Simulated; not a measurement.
Molecule: sum formula NH₄Cl (charge 0, singlet). 
Geometry from a B3LYP-D3(BJ)/def2-TZVP optimisation:
```xyz
6

N     -0.0162    -0.0076    -1.8900
H      0.9291     0.0057    -2.2561
H     -0.5062     0.8049    -2.2471
H     -0.4807    -0.8378    -2.2407
Cl     0.0101     0.0048     1.1842
H     -0.0014    -0.0006    -0.1579
```

Parts of the frozen-core correlation energy in STO-3G (hartree). Frozen orbitals: 6; correlated occupied orbitals by spin: 8 and 8; virtual: 4 and 4. No spin-orbit coupling. No relativistic terms.

```csv
term,value
reference (HF),-510.61493
MP2 opposite-spin,-0.05896
MP2 same-spin,-0.00491
CCSD correlation,-0.08544
(T),-0.00039
FCI minus CCSD(T),-0.00013
T1 diagnostic,0.005
largest doubles amplitude,0.072
```
